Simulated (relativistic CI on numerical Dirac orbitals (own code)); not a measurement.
**Electric-dipole lines of Lr46+**

Method of calculation: Dirac-Coulomb-Breit CI, KLI orbitals optimised for each configuration, a model potential for QED, unscaled Slater integrals (own radial code, finite nucleus).

Configuration list (outside the closed core [Ar] 3d10): 4s²4p⁶4d¹⁰4f¹¹, 4s²4p⁶4d⁹4f¹², 4s²4p⁶4d¹⁰4f¹⁰5s, 4s²4p⁶4d⁸4f¹³, 4s²4p⁶4d¹⁰4f⁹5s², 4s²4p⁶4d¹⁰4f¹⁰5p, 4s²4p⁵4d¹⁰4f¹², 4s²4p⁶4d¹⁰4f¹⁰5d, 4s²4p⁴4d¹⁰4f¹³, 4s4p⁶4d¹⁰4f¹², 4s²4p⁵4d⁹4f¹³, 4p⁶4d¹⁰4f¹³, 4s4p⁶4d⁹4f¹³, 4s4p⁵4d¹⁰4f¹³, 4s4p⁶4d¹⁰4f¹¹5s, 4p⁶4d¹⁰4f¹²5s. Levels of other configurations are missing.

| λ vac (Å) | Lower | Upper | A (s⁻¹) | gf | Branching (%) |
| --- | --- | --- | --- | --- | --- |
| 28.353 | 4s²4p⁶4d¹⁰4f¹¹ ⁴I°15/2 [1] | 4s²4p⁶4d⁹4f¹² ⁴I15/2 [192] | 2.29e+12 | 4.42e+00 | 97.7 |
| 28.606 | 4s²4p⁶4d¹⁰4f¹¹ ⁴I°15/2 [1] | 4s²4p⁶4d¹⁰4f¹⁰5s ⁴I15/2 [183] | 6.50e+09 | 1.28e-02 | 97.1 |
| 28.658 | 4s²4p⁶4d¹⁰4f¹¹ ²H°11/2 [3] | 4s²4p⁶4d⁹4f¹² ²G9/2 [200] | 7.66e+10 | 9.43e-02 | 13.5 |
| 28.762 | 4s²4p⁶4d¹⁰4f¹¹ ⁴I°15/2 [1] | 4s²4p⁶4d⁹4f¹² ⁴H13/2 [178] | 2.71e+10 | 4.71e-02 | 8.3 |
| 28.925 | 4s²4p⁶4d¹⁰4f¹¹ ⁴I°15/2 [1] | 4s²4p⁶4d⁹4f¹² ⁴K17/2 [168] | 1.22e+11 | 2.76e-01 | 75.2 |
| 28.999 | 4s²4p⁶4d¹⁰4f¹¹ ²P°3/2 [4] | 4s²4p⁶4d⁹4f¹² ²D5/2 [189] | 1.17e+12 | 8.85e-01 | 91.1 |
| 29.034 | 4s²4p⁶4d¹⁰4f¹¹ ²P°3/2 [4] | 4s²4p⁶4d¹⁰4f¹⁰5s ²F5/2 [188] | 6.13e+10 | 4.65e-02 | 91.9 |
| 29.255 | 4s²4p⁶4d¹⁰4f¹¹ ²G°9/2 [2] | 4s²4p⁶4d⁹4f¹² ⁴G11/2 [171] | 5.45e+11 | 8.39e-01 | 83.2 |
| 29.260 | 4s²4p⁶4d¹⁰4f¹¹ ²H°11/2 [3] | 4s²4p⁶4d⁹4f¹² ⁴H13/2 [178] | 2.46e+11 | 4.42e-01 | 75.4 |
| 29.406 | 4s²4p⁶4d¹⁰4f¹¹ ²H°11/2 [3] | 4s²4p⁶4d⁹4f¹² ⁴G11/2 [171] | 4.40e+10 | 6.84e-02 | 6.7 |
| 29.422 | 4s²4p⁶4d¹⁰4f¹¹ ²F°7/2 [6] | 4s²4p⁶4d⁹4f¹² ²G9/2 [200] | 4.47e+11 | 5.79e-01 | 78.9 |
| 29.449 | 4s²4p⁶4d¹⁰4f¹¹ ²D°5/2 [5] | 4s²4p⁶4d⁹4f¹² ²D5/2 [189] | 6.41e+10 | 5.00e-02 | 5.0 |
| 29.877 | 4s²4p⁶4d¹⁰4f¹¹ ⁴I°13/2 [7] | 4s²4p⁶4d⁹4f¹² ⁴I15/2 [192] | 3.17e+10 | 6.78e-02 | 1.3 |
| 30.447 | 4s²4p⁶4d¹⁰4f¹¹ ²K°15/2 [12] | 4s²4p⁶4d⁹4f¹² ⁴I15/2 [192] | 1.20e+10 | 2.67e-02 | 0.5 |
| 30.805 | 4s²4p⁶4d¹⁰4f¹¹ ⁴G°11/2 [9] | 4s²4p⁶4d⁹4f¹² ⁴H13/2 [178] | 1.34e+10 | 2.66e-02 | 4.1 |
| 30.859 | 4s²4p⁶4d¹⁰4f¹¹ ²H°9/2 [8] | 4s²4p⁶4d⁹4f¹² ⁴G11/2 [171] | 3.20e+10 | 5.49e-02 | 4.9 |
| 31.108 | 4s²4p⁶4d¹⁰4f¹¹ ²K°15/2 [12] | 4s²4p⁶4d⁹4f¹² ⁴K17/2 [168] | 1.70e+10 | 4.44e-02 | 10.5 |
| 31.348 | 4s²4p⁶4d¹⁰4f¹¹ ²I°13/2 [16] | 4s²4p⁶4d⁹4f¹² ⁴H13/2 [178] | 1.36e+10 | 2.80e-02 | 4.2 |
| 31.426 | 4s²4p⁶4d¹⁰4f¹¹ ²I°11/2 [17] | 4s²4p⁶4d⁹4f¹² ⁴H13/2 [178] | 2.25e+10 | 4.67e-02 | 6.9 |
| 31.704 | 4s²4p⁶4d¹⁰4f¹¹ ²L°17/2 [19] | 4s²4p⁶4d⁹4f¹² ⁴K17/2 [168] | 2.31e+10 | 6.25e-02 | 14.2 |

Terms are leading LS components. Brackets give the number of a level in order of energy, since labels repeat. The list gives strong lines, with weight on those to low levels, without lines whose two gauges differ by over a factor of 2.5, among the lowest 200 of 2710 levels, so that lines to higher ones, which can be the strongest, are missing. Levels whose partners in the same complex of configurations lie outside the list can be far off, and so can their lines. Rates are taken at the computed energies, electric ones in the length gauge.

At this charge energies of transitions that change n are usually good to better than 1 %, and those within a shell (Δn = 0) to a few per cent.

(1) From the table, what is the radiative lifetime of 4s²4p⁶4d⁹4f¹² ⁴H13/2?

## Answers

(1) The listed rates from this level add up to about 3.23e+11 s⁻¹, 99 % of its decay; with all channels τ = 3.06e-12 s.

LS names give the leading component of a level, which can be under half, so a name can repeat, a term be missing and a line seem to break the LS rules.

Run time: the run behind this needed 1.8 s (wall time) on one thread (processor not recorded).
